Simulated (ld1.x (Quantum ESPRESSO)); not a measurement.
# Logarithmic derivatives: francium (Fr), ultrasoft

ld1.x (Quantum ESPRESSO) 7.5 input, shortened:

```
&input
   title='Fr', zed=87., rel=1, dft='PBE', iswitch=3,
   config='[Rn] 5f-2 6d1 7s0 7p0'
 /
 &inputp
   pseudotype=3, tm=.true., lloc=-1, rcloc=4.20,
   nlcc=.true.
 /
7
7S  1  0   0.00   0.00  3.25  4.25  0.0
7S  1  0   0.00   1.05  3.25  4.25  0.0
6P  2  1   6.00   0.00  3.40  3.75  0.0
7P  3  1   0.00   0.00  3.40  3.75  0.0
6D  3  2   1.00   0.00  3.85  4.55  0.0
6D  3  2   0.00   4.45  3.85  4.55  0.0
5F  4  3  -2.00   0.10  3.35  4.50  0.0
 &test
   configts(1)='6p6 6d1 7s0 7p0'
 /
```

The phase is arctan(r·u′/u) with u = r·R(r), unwrapped; energies in Ry, scanned from -3 to 5 Ry. A pole is an energy at which the radial function vanishes at the test radius. The pseudo phase is shifted by a multiple of π to meet the all-electron one at the reference energy, and phase errors are pseudo minus all-electron; the curves can meet again beyond the range given. Levels narrower than the energy grid can be missing from the lists of poles. Where the grid stepped over a known ghost or core level, its pole and its step of π were put in at the level’s energy.

```csv
channel,radius (bohr),reference energy (Ry),"poles, all-electron","poles, pseudo",unbroken range about the reference energy with phases within 0.05 rad,phase error 1 Ry above the reference energy (rad)
s,4.97,-0.19,"-2.14, 0.38, 2.92","0.04, 0.28, 0.65, 3.46",-2.1 to 0.0,-6.272
p,4.97,-0.07,"-0.92, 1.02, 3.81","-0.92, 0.16, 1.96",not even at the reference energy,-2.902
d,4.97,-0.04,"0.27, 2.17","0.20, 1.61",below 0.1,-2.091
f,4.97,0.10,"0.59, 1.76, 4.05","0.73, 3.16",below 0.3,+2.177
```

A Bessel basis up to 400 Ry misses an occupied level by 0.41 Ry, so cutoffs and ghosts were not judged. Its overlap operator is not positive definite in a basis up to 400 Ry (lowest eigenvalue s -1.51), so the file is unfit for use: the generalised eigenproblem breaks down once the basis is large enough, and its test numbers describe a broken file.

Phases in the d channel:

```
E (Ry)  all-electron  pseudo
 -3.00         1.454   1.453
 -2.52         1.442   1.442
 -2.04         1.428   1.426
 -1.56         1.406   1.404
 -1.08         1.370   1.365
 -0.60         1.289   1.278
 -0.12         0.618   0.603
  0.36        -1.639  -1.835
  0.84        -2.062  -4.390
  1.32        -4.339  -4.658
  1.80        -4.637  -4.738
  2.28        -4.731  -4.797
  2.76        -4.814  -4.873
  3.24        -5.017  -5.066
  3.72        -7.280  -6.739
  4.20        -7.721  -7.628
  4.68        -7.805  -7.759
```

The run behind this needed 3.2 s on one thread (processor not recorded).
